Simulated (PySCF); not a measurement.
Predicted microwave data (PySCF 2.14.0, PBE0-D3(BJ)/def2-SVP geometry optimisation, gas phase) for one isomer of C6H12BNO:

- Rotational constants: A = 2229, B = 1210, C = 905.8 MHz
- Dipole components: |μa| = 1.72 D, |μb| = 1.46 D, |μc| = 0.54 D
- Inertial defect: -86.50 u·Å²
- κ: -0.54

**Question.** Which candidate fits, each taken in the one conformer that was computed?
A. `[CH3:1][C:2]#[C:3][CH2:4][B:5]([NH2:6])[O:7][CH2:8][CH3:9]` with C3–C4–B5–N6 0°, C4–B5–O7–C8 -178°, B5–O7–C8–C9 82°
B. `[CH3:1][C:2](=[O:3])[NH:4][B:5]1[CH2:6][CH2:7][CH2:8][CH2:9]1` with C1–C2–N4–B5 -179°, C2–N4–B5–C6 180°, N4–B5–C6–C7 166°, B5–C6–C7–C8 32°, C6–C7–C8–C9 -40°, C7–C8–C9–B5 29°
C. `[CH3:1]/[CH:2]=[CH:3]\[N:4]([CH:5]=[O:6])[B:7]([CH3:8])[CH3:9]` with C2–C3–N4–C5 61°, C3–N4–C5–O6 -1°
D. `[CH3:1][C:2]#[C:3][CH2:4][C@@H:5]([CH3:6])[O:7][BH:8][NH2:9]` with C3–C4–C5–C6 175°, C4–C5–O7–B8 100°, C5–O7–B8–N9 -7°
E. `[CH3:1][NH2+:2][B@H-:3]([CH3:4])[c:5]1[cH:6][cH:7][cH:8][o:9]1` with C1–N2–B3–C4 -170°, N2–B3–C5–C6 -130°

**Answer.** C. It is C/C=C\N(C=O)B(C)C, an asymmetric top, point group C1. The candidates at the same level (rigid rotor, commonest isotopes):

```json
{"SMILES": "CC#CC[C@@H](C)OBN", "A (MHz)": "2241", "B (MHz)": "1063", "C (MHz)": "782.5", "μa (D)": "1.51", "μb (D)": "0.40", "μc (D)": "2.01", "Δ (u·Å²)": "-54.86", "point group": "C1", "rotor": "asymmetric top"}
{"SMILES": "CC(=O)NB1CCCC1", "A (MHz)": "4011", "B (MHz)": "867.5", "C (MHz)": "735.0", "μa (D)": "0.82", "μb (D)": "3.32", "μc (D)": "0.15", "Δ (u·Å²)": "-20.93", "point group": "C1", "rotor": "near-prolate asymmetric top"}
{"SMILES": "C[NH2+][B@H-](C)c1ccco1", "A (MHz)": "2474", "B (MHz)": "1158", "C (MHz)": "996.5", "μa (D)": "2.56", "μb (D)": "3.49", "μc (D)": "1.92", "Δ (u·Å²)": "-133.44", "point group": "C1", "rotor": "asymmetric top"}
{"SMILES": "CC#CCB(N)OCC", "A (MHz)": "4757", "B (MHz)": "593.6", "C (MHz)": "557.7", "μa (D)": "0.66", "μb (D)": "2.23", "μc (D)": "0.44", "Δ (u·Å²)": "-51.42", "point group": "C1", "rotor": "near-prolate asymmetric top"}
{"SMILES": "C/C=C\\N(C=O)B(C)C", "A (MHz)": "2229", "B (MHz)": "1210", "C (MHz)": "905.8", "μa (D)": "1.72", "μb (D)": "1.46", "μc (D)": "0.54", "Δ (u·Å²)": "-86.50", "point group": "C1", "rotor": "asymmetric top"}
```

`C[NH2+][B@H-](C)c1ccco1` has A 11 % too high; `CC#CCB(N)OCC` has A 113 % too high; `CC(=O)NB1CCCC1` has A 80 % too high; `CC#CC[C@@H](C)OBN` has C 14 % too low. No structure here is proved a minimum.

Time and hardware: 5 timed runs behind this (PBE0-D3(BJ)/def2-SVP geometry optimisation; inputs of 21 atoms) took 2.4 to 4.4 min of wall time each (median 3.6 min), on one thread of various Arm Neoverse processors. The hosts were shared with other jobs.
